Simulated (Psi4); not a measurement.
Level of theory: SAPT0/jun-cc-pVDZ, frozen core in Psi4.

Psi4 input:

```
molecule {
0 1
S -0.00019494 0.61868862 0.00000000
H -0.97010165 -0.30965001 -0.00000000
H 0.97029660 -0.30903861 -0.00000000
--
0 1
C 0.87803005 -1.01796010 3.41572764
C 1.58273828 -1.99429778 2.65856155
C 0.74720451 -2.85362413 2.00514298
S -0.90245492 -2.47969646 2.30734705
C -0.47644751 -1.15832778 3.31979521
H 1.35637819 -0.24816705 4.00361980
H 2.65993279 -2.05413341 2.60299783
H 1.00862776 -3.68084454 1.36634996
H -1.24299303 -0.56150063 3.78551011
units angstrom
symmetry c1
no_reorient
no_com
}
set basis jun-cc-pvdz
set scf_type df
set freeze_core true
energy('sapt0')
```

Part of the output:

```
    SAPT Results
  --------------------------------------------------------------------------------------------------------
    Electrostatics                 -3.18086475 [mEh]      -1.99602277 [kcal/mol]      -8.35135926 [kJ/mol]
      Elst10,r                     -3.18086475 [mEh]      -1.99602277 [kcal/mol]      -8.35135926 [kJ/mol]

    Exchange                        6.49003810 [mEh]       4.07256039 [kcal/mol]      17.03959267 [kJ/mol]
      Exch10                        6.49003810 [mEh]       4.07256039 [kcal/mol]      17.03959267 [kJ/mol]
      Exch10(S^2)                   6.47784846 [mEh]       4.06491128 [kcal/mol]      17.00758878 [kJ/mol]

    Induction                      -0.84942895 [mEh]      -0.53302471 [kcal/mol]      -2.23017540 [kJ/mol]
      Ind20,r                      -2.88255471 [mEh]      -1.80883039 [kcal/mol]      -7.56814635 [kJ/mol]
      Exch-Ind20,r                  2.49360000 [mEh]       1.56475762 [kcal/mol]       6.54694589 [kJ/mol]
      delta HF,r (2)               -0.46047423 [mEh]      -0.28895194 [kcal/mol]      -1.20897494 [kJ/mol]

    Dispersion                     -4.57816391 [mEh]      -2.87284123 [kcal/mol]     -12.01996769 [kJ/mol]
      Disp20                       -5.33031470 [mEh]      -3.34482297 [kcal/mol]     -13.99473932 [kJ/mol]
      Exch-Disp20                   0.75215079 [mEh]       0.47198175 [kcal/mol]       1.97477164 [kJ/mol]
      Disp20 (SS)                  -2.66515735 [mEh]      -1.67241149 [kcal/mol]      -6.99736966 [kJ/mol]
      Disp20 (OS)                  -2.66515735 [mEh]      -1.67241149 [kcal/mol]      -6.99736966 [kJ/mol]
      Exch-Disp20 (SS)              0.42316386 [mEh]       0.26553933 [kcal/mol]       1.11101655 [kJ/mol]
      Exch-Disp20 (OS)              0.32898694 [mEh]       0.20644242 [kcal/mol]       0.86375509 [kJ/mol]

  Total HF                          2.45974439 [mEh]       1.54351291 [kcal/mol]       6.45805801 [kJ/mol]
  Total SAPT0                      -2.11841952 [mEh]      -1.32932832 [kcal/mol]      -5.56190967 [kJ/mol]
```
